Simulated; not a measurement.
Method: CAM-B3LYP-D3(BJ)/def2-TZVPD. No frequencies were computed at this level; a stability line speaks of the orbitals, not of the geometry.

Input:
```yaml
crystal:
  periodic: [false, false, false]
  atoms:
    - { symbol: N, position_ang: [1.654258, 0.090335, -0.187407] }
    - { symbol: C, position_ang: [0.635431, -0.751787, -0.460608] }
    - { symbol: O, position_ang: [0.816442, -1.821992, -1.011963] }
    - { symbol: Si, position_ang: [-1.118724, -0.188738, 0.055081] }
    - { symbol: O, position_ang: [-0.841049, 1.258603, 0.760857] }
    - { symbol: H, position_ang: [2.59846, -0.160624, -0.439262] }
    - { symbol: H, position_ang: [1.483324, 0.967007, 0.270385] }
    - { symbol: H, position_ang: [-1.702503, -1.131993, 1.005626] }
    - { symbol: H, position_ang: [-1.974998, -0.041302, -1.11969] }
    - { symbol: H, position_ang: [-1.550643, 1.78049, 1.126982] }
basis:
  gaussian: { orbitals: def2-tzvpd }
hamiltonian:
  xc: cam_b3lyp
  dispersion: d3bj
relax:
  max_steps: 150
```

Output:

```
WARN dft: RAYON_NUM_THREADS=2 ignored (pool sized by the plan → 2); use --threads N
Functional definition: CAM-B3LYP
1260 factors; their error is unknown
521 factors; integrals over basis functions are off by at most 1.0e-6 eV
mean field evaluation 1: about -14573.0221 eV, gradient 7.6e1 eV
mean field evaluation 2: about -14565.6516 eV, gradient 1.0e2 eV
mean field evaluation 4: about -14582.4404 eV, gradient 5.9e0 eV
mean field evaluation 8: about -14582.4975 eV, gradient 1.2e-1 eV
mean field evaluation 16: about -14582.5117 eV, gradient 9.9e-5 eV
mean field -14582.51171622 eV, -535.8974211895 hartree, gradient 5.1e-5 eV, S^2 0.000000; 0 other end points of the search recorded, 0 dependent functions left out
reference -14582.51186153 eV, -535.8974265297 hartree; 24, 24 occupied and 218, 218 virtual orbitals, 1260 factors
relax step   1: F+E_penalty+E_count = -14582.66873825 eV  Δ(F+E_penalty+E_count) = +0.000e0 eV  max|allowed force component| = 4.410e-1 eV/Å  Δτ_max = 0.0000 Å  (32 SCF iters, accepted)
these checks for a lower state are left out or cut short: starts, cluster_reference, orbital_swaps, neighbouring_geometries, increment
1260 factors; their error is unknown
521 factors; integrals over basis functions are off by at most 1.1e-6 eV
mean field -14582.53167017 eV, -535.8981544836 hartree, gradient 2.0e-5 eV, S^2 0.000000; 0 other end points of the search recorded, 0 dependent functions left out
reference -14582.53181575 eV, -535.8981598338 hartree; 24, 24 occupied and 218, 218 virtual orbitals, 1260 factors
relax step   2: F+E_penalty+E_count = -14582.68844779 eV  Δ(F+E_penalty+E_count) = -1.971e-2 eV  max|allowed force component| = 2.371e-1 eV/Å  Δτ_max = 0.0351 Å  (38 SCF iters, accepted)
these checks for a lower state are left out or cut short: starts, cluster_reference, orbital_swaps, neighbouring_geometries, increment
1260 factors; their error is unknown
521 factors; integrals over basis functions are off by at most 1.1e-6 eV
mean field evaluation 32: about -14582.5362 eV, gradient 2.0e-5 eV
mean field -14582.53616029 eV, -535.8983194925 hartree, gradient 2.0e-5 eV, S^2 0.000000; 0 other end points of the search recorded, 0 dependent functions left out
reference -14582.53630599 eV, -535.8983248469 hartree; 24, 24 occupied and 218, 218 virtual orbitals, 1260 factors
relax step   3: F+E_penalty+E_count = -14582.69277630 eV  Δ(F+E_penalty+E_count) = -4.329e-3 eV  max|allowed force component| = 9.431e-2 eV/Å  Δτ_max = 0.0230 Å  (37 SCF iters, accepted)
these checks for a lower state are left out or cut short: starts, cluster_reference, orbital_swaps, neighbouring_geometries, increment
1260 factors; their error is unknown
521 factors; integrals over basis functions are off by at most 1.1e-6 eV
mean field -14582.53700019 eV, -535.8983503584 hartree, gradient 2.1e-5 eV, S^2 0.000000; 0 other end points of the search recorded, 0 dependent functions left out
reference -14582.53714587 eV, -535.8983557120 hartree; 24, 24 occupied and 218, 218 virtual orbitals, 1260 factors
relax step   4: F+E_penalty+E_count = -14582.69351448 eV  Δ(F+E_penalty+E_count) = -7.382e-4 eV  max|allowed force component| = 5.822e-2 eV/Å  Δτ_max = 0.0141 Å  (38 SCF iters, accepted)
these checks for a lower state are left out or cut short: starts, cluster_reference, orbital_swaps, neighbouring_geometries, increment
1260 factors; their error is unknown
521 factors; integrals over basis functions are off by at most 1.1e-6 eV
mean field -14582.53718206 eV, -535.8983570419 hartree, gradient 2.1e-5 eV, S^2 0.000000; 0 other end points of the search recorded, 0 dependent functions left out
reference -14582.53732772 eV, -535.8983623949 hartree; 24, 24 occupied and 218, 218 virtual orbitals, 1260 factors
relax step   5: F+E_penalty+E_count = -14582.69367773 eV  Δ(F+E_penalty+E_count) = -1.633e-4 eV  max|allowed force component| = 2.872e-2 eV/Å  Δτ_max = 0.0086 Å  (39 SCF iters, accepted)
these checks for a lower state are left out or cut short: starts, cluster_reference, orbital_swaps, neighbouring_geometries, increment
1260 factors; their error is unknown
521 factors; integrals over basis functions are off by at most 1.1e-6 eV
mean field -14582.53727163 eV, -535.8983603335 hartree, gradient 2.1e-5 eV, S^2 0.000000; 0 other end points of the search recorded, 0 dependent functions left out
reference -14582.53741728 eV, -535.8983656862 hartree; 24, 24 occupied and 218, 218 virtual orbitals, 1260 factors
relax step   6: F+E_penalty+E_count = -14582.69373362 eV  Δ(F+E_penalty+E_count) = -5.589e-5 eV  max|allowed force component| = 1.302e-2 eV/Å  Δτ_max = 0.0046 Å  (39 SCF iters, accepted)
these checks for a lower state are left out or cut short: starts, cluster_reference, orbital_swaps, neighbouring_geometries, increment
1260 factors; their error is unknown
521 factors; integrals over basis functions are off by at most 1.1e-6 eV
mean field -14582.53727634 eV, -535.8983605067 hartree, gradient 2.1e-5 eV, S^2 0.000000; 0 other end points of the search recorded, 0 dependent functions left out
reference -14582.53742199 eV, -535.8983658593 hartree; 24, 24 occupied and 218, 218 virtual orbitals, 1260 factors
relax step   7: F+E_penalty+E_count = -14582.69373809 eV  Δ(F+E_penalty+E_count) = -4.466e-6 eV  max|allowed force component| = 3.247e-3 eV/Å  Δτ_max = 0.0009 Å  (40 SCF iters, accepted)
1260 factors; their error is unknown
521 factors; integrals over basis functions are off by at most 1.1e-6 eV
mean field evaluation 64: about -14582.5373 eV, gradient 1.8e-5 eV
mean field -14582.53727634 eV, -535.8983605067 hartree, gradient 1.8e-5 eV, S^2 0.000000; 1 other end points of the search recorded, 0 dependent functions left out
reference -14582.53742199 eV, -535.8983658593 hartree; 24, 24 occupied and 218, 218 virtual orbitals, 1260 factors
Total energy: -14582.69388374 eV, -535.9041157225 hartree
Atom 0 at     1.683286     0.082473    -0.188571 Å, force    -0.002873     0.000419     0.001506 eV/Å
Atom 1 at     0.638565    -0.731134    -0.456585 Å, force     0.002168    -0.002116    -0.003247 eV/Å
Atom 2 at     0.754566    -1.807549    -1.016157 Å, force    -0.000850     0.001530     0.001056 eV/Å
Atom 3 at    -1.101988    -0.169896     0.063701 Å, force    -0.000845    -0.000260     0.000423 eV/Å
Atom 4 at    -0.884541     1.301449     0.781395 Å, force     0.001401     0.001839     0.000806 eV/Å
Atom 5 at     2.613120    -0.199633    -0.457600 Å, force     0.000863     0.000651     0.000311 eV/Å
Atom 6 at     1.541324     0.962640     0.276394 Å, force     0.001070    -0.000818    -0.000539 eV/Å
Atom 7 at    -1.666207    -1.161859     0.999829 Å, force    -0.000218    -0.000054     0.000414 eV/Å
Atom 8 at    -1.955116    -0.076398    -1.137228 Å, force    -0.000119    -0.000264    -0.000124 eV/Å
Atom 9 at    -1.623012     1.799905     1.134824 Å, force    -0.000598    -0.000928    -0.000606 eV/Å
Dipole moment:    -0.124159     0.745982     0.394108 e Å
```

Cost: roughly 80 core-seconds.
